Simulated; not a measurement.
All-electron atom: Pu II in [Rn] 5f6 7s1. All-electron calculation, scalar-relativistic Kohn-Sham, SCAN, spin-unpolarised, spherical densities, finite nucleus; meta-GGA in the generalised Kohn-Sham scheme; Fermi nuclear charge, rms radius 5.8948 fm. Program: a radial shooting solver on a logarithmic mesh with Libxc functionals.

Unscreened Slater integrals over Kohn-Sham orbitals (cm^-1).

\begin{tabular}{lr}
integral & value \\ \hline
F0(5f,5f) & 144010 \\
F2(5f,5f) & 69368 \\
F4(5f,5f) & 44578 \\
F6(5f,5f) & 32474 \\
F0(5f,7s) & 66194 \\
G3(5f,7s) & 5047.3 \\
F0(5f,6p) & 121670 \\
F2(5f,6p) & 55263 \\
G2(5f,6p) & 39895 \\
G4(5f,6p) & 28676 \\
F0(5f,6s) & 140000 \\
G3(5f,6s) & 45825 \\
F0(7s,7s) & 52682 \\
F0(7s,6p) & 64566 \\
G1(7s,6p) & 6804.5 \\
F0(7s,6s) & 66203 \\
G0(7s,6s) & 2739.8 \\
F0(6p,6p) & 111060 \\
F2(6p,6p) & 60497 \\
F0(6p,6s) & 122080 \\
G1(6p,6s) & 75314 \\
F0(6s,6s) & 138840 \\
\end{tabular}

Derived for the open shells (J is the average intra-shell exchange parameter used in DFT+U). 5f: F4/F2 = 0.643, F6/F2 = 0.468, J = (286 F2 + 195 F4 + 250 F6)/6435 = 5695 cm^-1.

Time and hardware: the run behind this took 0.23 s (wall time) on one thread (processor not recorded).
